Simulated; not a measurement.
Input (wB97M-V/def2-TZVPD):

Input:
```yaml
crystal:
  periodic: [false, false, false]
  atoms:
    - {symbol: Ta, position_ang: [0.08377737, 0.15091545, 0.05662965]}
    - {symbol: O, position_ang: [1.29835533, -0.89852219, -0.45810981]}
    - {symbol: F, position_ang: [-0.82470385, -0.77739098, 1.34254634]}
    - {symbol: F, position_ang: [-1.00891733, 0.35198536, -1.39466697]}
basis:
  gaussian:
    orbitals: def2-TZVPD
hamiltonian:
  xc: {name: wB97M-V}
total_charge: 1
magnetization: {spin_polarized: true, initial_magnetization: 2}
```

Output:

```
WARN dft: RAYON_NUM_THREADS=1 ignored (pool sized by the plan → 1); use --threads N
Functional definition: wB97M-V
integrals: 0.11 GiB planned
962 factors; their error is unknown
integrals: 0.14 GiB planned
245 factors; integrals over basis functions are off by at most 2.0e-5 eV
mean field: 1.23 GiB planned
mean field evaluation 1: about -9007.5889 eV, gradient 7.0e1 eV
mean field evaluation 2: about -8961.8620 eV, gradient 1.4e2 eV
mean field evaluation 4: about -9023.1004 eV, gradient 7.0e0 eV
mean field evaluation 8: about -9023.3307 eV, gradient 3.3e-1 eV
mean field evaluation 16: about -9023.4928 eV, gradient 1.2e-1 eV
mean field evaluation 32: about -9023.6084 eV, gradient 6.1e-2 eV
mean field -9023.60840548 eV, -331.6114924800 hartree, gradient 2.8e-6 eV, S^2 2.004211; 4 other end points of the search recorded, 0 dependent functions left out
reference -9023.60846887 eV, -331.6114948094 hartree; 20, 18 occupied and 143, 145 virtual orbitals, 962 factors
Total energy: -9023.60846887 eV, -331.6114948094 hartree
```
